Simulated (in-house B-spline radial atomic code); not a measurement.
Cm³⁺. Computed with a B-spline radial atomic code. Model: all-electron spherical atom, spin shells full or empty, radial basis limit, no spin-orbit coupling, Breit or QED, empty-state partial waves extrapolated as (l+1/2)^-4, RPA, G0W0 and static COHSEX of the highest shell as one setting changes (uncorrelated shells keep exact exchange).

Without the two-electron picture change, core correlation of heavy ions comes too large.

Given: element Cm; charge 3; filled core Rn; hamiltonian one-electron scalar X2C; mean-field start r2SCAN; highest l of empty states 9; nuclear rms radius 5.8153 fm; highest mean-field shell 5f up.

Shell: 5f 7 0 (electrons up and down).

```tsv
lowest nl shells left uncorrelated	RPA correlation energy (hartree)	G0W0 level (eV)	G0W0 minus most complete (meV)	COHSEX level (eV)	linearised minus solved G0W0 (meV)
0	-8.6553	-39.432	0	-44.072	-63.1
1	-8.3457	-39.432	0	-44.072	-63.1
2	-8.1156	-39.432	0.1	-44.072	-63.1
3	-7.4568	-39.432	0.4	-44.072	-63.1
4	-7.2512	-39.431	1.5	-44.07	-63.1
5	-6.6084	-39.426	6	-44.067	-63
6	-5.5219	-39.424	8.4	-44.098	-62.9
7	?	?	?	?	?
8	-4.7645	-39.41	22	-44.06	-62.6
9	-3.7703	-39.388	44	-43.999	-62.2
10	-2.3357	-39.359	72.7	-43.857	-61.6
11	-2.1939	-39.342	90.2	-43.825	-61.2
12	?	?	?	?	?
13	-0.86957	-39.326	106.5	-43.62	-64.5
14	-0.72628	-39.322	110.5	-43.443	-68
15	-0.25853	-39.55	-117.3	-42.597	-65.1
```

What follows for lowest nl shells left uncorrelated = 7?

RPA correlation energy -5.3341 hartree; G0W0 level -39.421 eV; G0W0 minus most complete 11.4 meV; COHSEX level -44.089 eV; linearised minus solved G0W0 -62.9 meV.

What follows for lowest nl shells left uncorrelated = 12?

RPA correlation energy -1.7422 hartree; G0W0 level -39.294 eV; G0W0 minus most complete 138.5 meV; COHSEX level -43.7 eV; linearised minus solved G0W0 -60.6 meV.

Timing: 16 timed runs behind this took 2.7 to 16 s of wall time each (median 8.9 s), on one thread of Arm Neoverse N1. The hosts were shared with other jobs.
